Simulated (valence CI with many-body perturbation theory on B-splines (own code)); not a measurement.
# Og¹⁰⁵⁺ in three bases

Computed by relativistic CI+MBPT: three valence electrons over a frozen Dirac-Fock core [Ne], radial functions for each j: 9 s, 9 p, 8 d, 6 f, 3 g, 1 h, with the one-electron correlation potential Σ1, the two-electron term Σ2, the three-electron term Σ3, Breit, model QED; selected CI, second order for the rest, scaled by the run's own slope (own B-spline code, finite nucleus).

The last digits are not significant, and no measured levels were compared; by estimate large intervals hold to a few tenths of a per cent, small ones and those within an open d or f shell to about a per cent. The start configuration was taken from a lighter ion of the sequence.

The reference run has the lowest level (3s^2 3p1/2) J=1/2 and an ionisation energy of 22809.2 eV. Its largest variational space holds 8872 state functions.

Levels are named by their leading jj configuration (3d3/2^4 stands for four electrons in 3d with j = 3/2), which in mixed levels can hold well under half, so a name can repeat and another be missing. Letters in brackets count levels of one name in rising energy.

Changed runs:
A. basis 6 s, 6 p, 5 d, 3 f, 1 g
B. basis 5 s, 5 p, 4 d, 2 f

Excitation energies of the reference run in eV, and shifts in cm⁻¹:

| Level | Reference | A | B |
| --- | --- | --- | --- |
| (3s 3p1/2^2) J=1/2 | 323.1 | -109 | -245 |
| (3s^2 3p3/2) J=3/2 | 4128.3 | +108 | -14 |
| (3s 3p1/2 3p3/2) J=3/2 [a] | 4387.6 | -92 | -689 |
| (3s 3p1/2 3p3/2) J=5/2 | 4421.2 | +302 | +115 |
| (3s 3p1/2 3p3/2) J=3/2 [b] | 4453.9 | +183 | -2.3 |
| (3s 3p1/2 3p3/2) J=1/2 | 4476.3 | +221 | +142 |
| (3s^2 3d3/2) J=3/2 | 4559.8 | +414 | +955 |
| (3s 3p1/2 3d3/2) J=3/2 [a] | 4759.3 | -67 | -609 |
| (3p1/2^2 3p3/2) J=3/2 | 4787.6 | +35 | -246 |
| (3s 3p1/2 3d3/2) J=5/2 | 4800.9 | +389 | +334 |
| (3s 3p1/2 3d3/2) J=1/2 | 4860.3 | +458 | +640 |
| (3s 3p1/2 3d3/2) J=3/2 [b] | 4882.2 | +437 | +990 |
| Ionisation energy (eV) | 22809.2 | -0.0092 | -0.085 |

Timing: 3 timed runs behind this needed 13 to 26 s of wall time each, on one thread of Arm Neoverse N1. The hosts were shared, so the times are rough.
